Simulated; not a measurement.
Species: Am XXI. Configuration: [Xe] 4f14 5d7. All-electron calculation, scalar-relativistic Kohn-Sham, r2SCAN, spin-polarised, spherical densities, finite nucleus; open shells are filled with parallel spins first (spin-orbit coupling, left out, can overturn this in heavy ions); meta-GGA in the generalised Kohn-Sham scheme; Fermi nuclear charge, rms radius 5.9048 fm. Program: a radial shooting solver on a logarithmic mesh with Libxc functionals.

Normalised radial functions P(r) = r R(r), r in bohr:

| r | 4f down | 5d down |
|---|---|---|
| 0.0005297 | 0.0000 | 0.0000 |
| 0.0006069 | 0.0000 | 0.0000 |
| 0.0006898 | 0.0000 | 0.0000 |
| 0.0007903 | 0.0000 | 0.0000 |
| 0.0009054 | 0.0000 | 0.0000 |
| 0.001029 | 0.0000 | 0.0000 |
| 0.001179 | 0.0000 | 0.0001 |
| 0.001351 | 0.0000 | 0.0001 |
| 0.001535 | 0.0000 | 0.0001 |
| 0.001759 | 0.0000 | 0.0002 |
| 0.002015 | 0.0000 | 0.0002 |
| 0.00229 | 0.0000 | 0.0003 |
| 0.002624 | 0.0000 | 0.0004 |
| 0.003006 | 0.0000 | 0.0006 |
| 0.003417 | 0.0000 | 0.0009 |
| 0.003914 | 0.0000 | 0.0013 |
| 0.004485 | 0.0000 | 0.0018 |
| 0.005097 | 0.0000 | 0.0025 |
| 0.005839 | 0.0001 | 0.0036 |
| 0.00669 | 0.0001 | 0.0051 |
| 0.007604 | 0.0002 | 0.0071 |
| 0.008711 | 0.0003 | 0.0101 |
| 0.009981 | 0.0005 | 0.0142 |
| 0.01134 | 0.0007 | 0.0195 |
| 0.013 | 0.0012 | 0.0271 |
| 0.01489 | 0.0019 | 0.0376 |
| 0.01692 | 0.0030 | 0.0508 |
| 0.01939 | 0.0048 | 0.0693 |
| 0.02221 | 0.0077 | 0.0935 |
| 0.02525 | 0.0118 | 0.1227 |
| 0.02892 | 0.0185 | 0.1615 |
| 0.03314 | 0.0288 | 0.2092 |
| 0.03766 | 0.0431 | 0.2622 |
| 0.04315 | 0.0654 | 0.3262 |
| 0.04943 | 0.0979 | 0.3951 |
| 0.05618 | 0.1411 | 0.4599 |
| 0.06437 | 0.2043 | 0.5207 |
| 0.07375 | 0.2902 | 0.5622 |
| 0.08382 | 0.3956 | 0.5713 |
| 0.09603 | 0.5369 | 0.5354 |
| 0.11 | 0.7091 | 0.4401 |
| 0.125 | 0.8965 | 0.2903 |
| 0.1433 | 1.1142 | 0.0720 |
| 0.1641 | 1.3366 | -0.1879 |
| 0.1865 | 1.5318 | -0.4386 |
| 0.2137 | 1.7012 | -0.6641 |
| 0.2448 | 1.8067 | -0.7935 |
| 0.2783 | 1.8285 | -0.7853 |
| 0.3188 | 1.7592 | -0.6148 |
| 0.3653 | 1.5989 | -0.2873 |
| 0.4151 | 1.3821 | 0.1223 |
| 0.4756 | 1.1099 | 0.5925 |
| 0.5449 | 0.8287 | 1.0091 |
| 0.6193 | 0.5852 | 1.2768 |
| 0.7096 | 0.3712 | 1.3823 |
| 0.8129 | 0.2130 | 1.3013 |
| 0.9239 | 0.1138 | 1.0929 |
| 1.059 | 0.0515 | 0.8013 |
| 1.213 | 0.0200 | 0.5132 |
| 1.378 | 0.0070 | 0.2950 |
| 1.579 | 0.0019 | 0.1397 |
| 1.809 | 0.0004 | 0.0551 |
| 2.056 | 0.0001 | 0.0190 |
| 2.356 | 0.0000 | 0.0049 |

4f down: eigenvalue -870.56 eV, 0 radial nodes, <r> = 0.330 bohr, 90 % of the charge inside 0.508 bohr. 5d down: eigenvalue -501.33 eV, 2 radial nodes at r = 0.149, 0.400 bohr, <r> = 0.749 bohr, 90 % of the charge inside 1.07 bohr.

Run time: the calculation behind this took 0.27 s of wall time on one thread (processor not recorded).
